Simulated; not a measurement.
Fl, 114 electrons, occupied as [Rn] 5f14 6d9.5 7s2 7p2 7d0.5 (fractional occupations, a model configuration).

Calculated with a radial shooting solver on a logarithmic mesh with Libxc functionals: scalar-relativistic Kohn-Sham, XLYP, spin-polarised, spherical densities, point nucleus; open shells are filled with parallel spins first (spin-orbit coupling, left out, can overturn this in heavy ions).

Energy parts (hartree):
part                        energy
total                  -49439.5614
kinetic                 68240.1342
electron-nucleus      -134364.3792
Hartree                 17397.8542
exchange-correlation     -713.1706

Orbitals (lengths in bohr, moments of r in powers of bohr; r(90%) holds 90 % of the orbital's charge):
| orbital | occ. | eigenvalue (hartree) | <r> | r(90%) |
|---|---|---|---|---|
| 1s up | 1 | -7494.942 | 0.009353 | 0.0180 |
| 1s down | 1 | -7494.941 | 0.009353 | 0.0180 |
| 2s up | 1 | -1541.173 | 0.03942 | 0.0626 |
| 2s down | 1 | -1541.172 | 0.03942 | 0.0626 |
| 2p up | 3 | -1129.284 | 0.04060 | 0.0669 |
| 2p down | 3 | -1129.283 | 0.04060 | 0.0669 |
| 3s up | 1 | -414.6641 | 0.1035 | 0.153 |
| 3s down | 1 | -414.6634 | 0.1035 | 0.153 |
| 3p up | 3 | -305.3920 | 0.1145 | 0.172 |
| 3p down | 3 | -305.3914 | 0.1145 | 0.172 |
| 3d up | 5 | -244.0991 | 0.1059 | 0.164 |
| 3d down | 5 | -244.0982 | 0.1059 | 0.164 |
| 4s up | 1 | -119.6799 | 0.2208 | 0.316 |
| 4s down | 1 | -119.6787 | 0.2208 | 0.316 |
| 4p up | 3 | -84.48995 | 0.2511 | 0.362 |
| 4p down | 3 | -84.48887 | 0.2511 | 0.362 |
| 4d up | 5 | -61.19451 | 0.2595 | 0.382 |
| 4d down | 5 | -61.19329 | 0.2595 | 0.382 |
| 4f up | 7 | -39.89626 | 0.2459 | 0.373 |
| 4f down | 7 | -39.89508 | 0.2459 | 0.373 |
| 5s up | 1 | -31.80160 | 0.4345 | 0.611 |
| 5s down | 1 | -31.79907 | 0.4346 | 0.611 |
| 5p up | 3 | -20.07446 | 0.5084 | 0.719 |
| 5p down | 3 | -20.07220 | 0.5084 | 0.719 |
| 5d up | 5 | -11.53287 | 0.5721 | 0.822 |
| 5d down | 5 | -11.53046 | 0.5720 | 0.822 |
| 6s up | 1 | -6.21700 | 0.8769 | 1.23 |
| 6s down | 1 | -6.20970 | 0.8766 | 1.23 |
| 5f up | 7 | -3.76138 | 0.6727 | 1.01 |
| 5f down | 7 | -3.75766 | 0.6725 | 1.01 |
| 6p up | 3 | -2.99621 | 1.104 | 1.57 |
| 6p down | 3 | -2.98487 | 1.103 | 1.57 |
| 6d up | 5 | -0.76732 | 1.531 | 2.28 |
| 6d down | 4.5 | -0.74882 | 1.523 | 2.26 |
| 7s up | 1 | -0.70422 | 2.115 | 3.05 |
| 7s down | 1 | -0.67531 | 2.107 | 3.04 |
| 7p up | 2 | -0.20838 | 3.284 | 4.89 |
| 7p down | 0 | -0.17842 | 3.351 | 5.01 |
| 7d up | 0.5 | -0.01346 | 12.32 | 19.9 |

The highest occupied level is 7d up at -0.366 eV. The configuration is held as typed, so some empty levels lie below it. The density falls to 0.001 e/bohr^3 at r = 4.72 bohr.

Run time: the run behind this needed 0.48 s (wall time) on one thread (processor not recorded).
